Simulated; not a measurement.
Gas-phase electronic energies from the program, PBE0-D4/def2-TZVP geometries. CBS: MP2 limit from def2 TZ/QZ plus the TZ coupled-cluster correction, frozen cores. This one scheme is used for every species. DFT in def2-TZVPP. B3LYP here is the variant with VWN-RPA as its local correlation; programs differ in this. For Ge outer-core shells are correlated without core-valence functions, which leaves a few kJ/mol of doubt a bond. Scalar relativity is left out up to krypton. Each species was taken in one conformer, which may not be the lowest.

Reaction (ligand exchange at a Ge–C bond): `[CH3][GeH2][Cl]` + `OC(F)(F)F` → `FC(F)(F)[O][GeH2][Cl]` + CH₄

Problem. Is it downhill or uphill in electronic energy at CCSD(T)/CBS, and by how much? (Best estimate.)

Solution. The calculation gave: Downhill: ΔE = -43.2 kJ/mol.

Problem. What do these levels give: r2SCAN, B3LYP, MP2/def2-TZVPP, CCSD/def2-TZVPP, MP2/CBS(def2), CCSD/CBS(def2)? (Estimate.)

Solution. Computed: r2SCAN -47.1, B3LYP -46.3, MP2/def2-TZVPP -45.0, CCSD/def2-TZVPP -44.5, MP2/CBS(def2) -42.9, CCSD/CBS(def2) -42.4 kJ/mol.

Largest T1 diagnostic among the species: 0.011.

The D4 term adds −4.9 kJ/mol with B3LYP and −2.9 kJ/mol with PBE0; it sums over pairs of atoms, weighted by their polarisabilities, and B3LYP, whose exchange is more repulsive, gets the larger term. In def2-TZVPP, CCSD(T) changes the Hartree–Fock value by +6.3 kJ/mol (the triples alone add −0.8 kJ/mol) and MP2 changes it by +6.5 kJ/mol.

Wall-clock times of runs on species here (5 to 9 atoms): PBE0-D4/def2-TZVPP single point (4 runs), 0.25 to 3.5 s each on 2 threads, plus one NVIDIA H100 GPU for one of the runs; PBE0-D4/def2-TZVP vibrational analysis (3 runs), 1.7 s to 1.7 min each on 2 threads. The processor was AMD EPYC 7R13 (where recorded). Some hosts and some GPUs were shared with other jobs. The program was a development build.
